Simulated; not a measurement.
Reactions of C3H8ClNOSi (`C=C[Si](N)(Cl)OC`).

Gas-phase electronic energies from the program, PBE0-D4/def2-TZVP geometries. CCSD(T)/CBS is the MP2 limit (def2-TZVPP, def2-QZVPP) plus CCSD(T) − MP2 in def2-TZVPP, frozen cores. This one scheme is used for every species. Functionals use def2-TZVPP. One conformer a species, not always the lowest.

```json
{"reaction": "`C=C[Si](N)(Cl)OC` + CH₃SH → `C=CCS` + `CO[SiH](N)Cl`", "PBE-D4 (kJ/mol)": "39", "B2PLYP (kJ/mol)": "37", "ωB97X-V (kJ/mol)": "40", "CCSD(T)/CBS(def2) (kJ/mol)": "40"}
{"reaction": "`C=C[Si](N)(Cl)OC` + `OCF` → `C=CC(O)F` + `CO[SiH](N)Cl`", "PBE-D4 (kJ/mol)": "26", "B2PLYP (kJ/mol)": "24", "ωB97X-V (kJ/mol)": "23", "CCSD(T)/CBS(def2) (kJ/mol)": "27"}
{"reaction": "`C=C[Si](N)(Cl)OC` + `O=C(O)C(F)(F)F` → `COC(=O)C(F)(F)F` + `C=C[Si](N)(O)Cl`", "PBE-D4 (kJ/mol)": "-13", "B2PLYP (kJ/mol)": "-16", "ωB97X-V (kJ/mol)": "-14", "CCSD(T)/CBS(def2) (kJ/mol)": "-16"}
{"reaction": "`C=C[Si](N)(Cl)OC` + `[F][AlH][NH][SiH3]` → `C[N]([SiH3])[AlH][F]` + `C=C[Si](N)(O)Cl`", "PBE-D4 (kJ/mol)": "-7", "B2PLYP (kJ/mol)": "-2", "ωB97X-V (kJ/mol)": "-2", "CCSD(T)/CBS(def2) (kJ/mol)": "-5"}
{"reaction": "`C=C[Si](N)(Cl)OC` + `CCC` → `C=C[SiH](N)Cl` + `CCCOC`", "PBE-D4 (kJ/mol)": "167", "B2PLYP (kJ/mol)": "176", "ωB97X-V (kJ/mol)": "173", "CCSD(T)/CBS(def2) (kJ/mol)": "179"}
```

Largest T1 diagnostic: 0.014, for `O=C(O)C(F)(F)F`.

Wall-clock times of runs on species here: PBE0-D4/def2-TZVP vibrational analysis (10 runs), 7.5 s to 3.6 min each. They ran on 2 to 4 threads of various AMD EPYC, Arm Neoverse and Intel Xeon processors (where recorded), plus one NVIDIA H100 GPU for one of the runs. Some shared hosts and GPUs; development build.
